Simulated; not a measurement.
Relaxation path of C2H5S (charge +1) (drawn as [CH2+]SC). Level of theory: PBE/def2-TZVP, restricted.

```xyz
8

S      0.1280    -0.7082    -1.0630
C      1.4742     0.0478    -0.1539
C     -1.1413    -0.0693     0.0716
H      1.8023     1.0505    -0.4048
H      1.9623    -0.4980     0.6461
H     -0.9655    -0.4566     1.0971
H     -1.1202     1.0407     0.0810
H     -2.1398    -0.4070    -0.2740
```
Charge +1, spin multiplicity 1.

Energy above the end point at the optimiser's evaluations (trial steps that it rejected included):

```
evaluation | kcal/mol
        1 | ############################## 58.06
        2 | ###################### 42.55
        3 | ############### 29.42
        4 | ########## 18.91
        5 | ##### 9.44
        7 | # 1.38
        8 | # 1.22
        9 |  0.87
       10 | # 1.92
       11 |  0.59
       12 |  0.18
       13 |  0.09
       14 |  0.02
       15 |  0.12
       16 |  0.04
       18 |  0.01
       19 |  0.05
       20 |  0.00
       21 |  0.00
       22 |  0.00
```

Distances along the way (Å):

| evaluation | S1–C2 | S1–C3 | C3–H7 |
|---|---|---|---|
| 1 | 1.79 | 1.82 | 1.11 |
| 5 | 1.63 | 1.82 | 1.10 |
| 9 | 1.63 | 1.80 | 1.10 |
| 13 | 1.61 | 1.80 | 1.09 |
| 17 | 1.62 | 1.80 | 1.10 |
| 22 | 1.61 | 1.80 | 1.10 |

Outcome: the intended bonds are there; minimum (Cs). Another start of this set ends 4.17 kcal/mol lower at this level ([H]/[S+]=C/C; Cs).
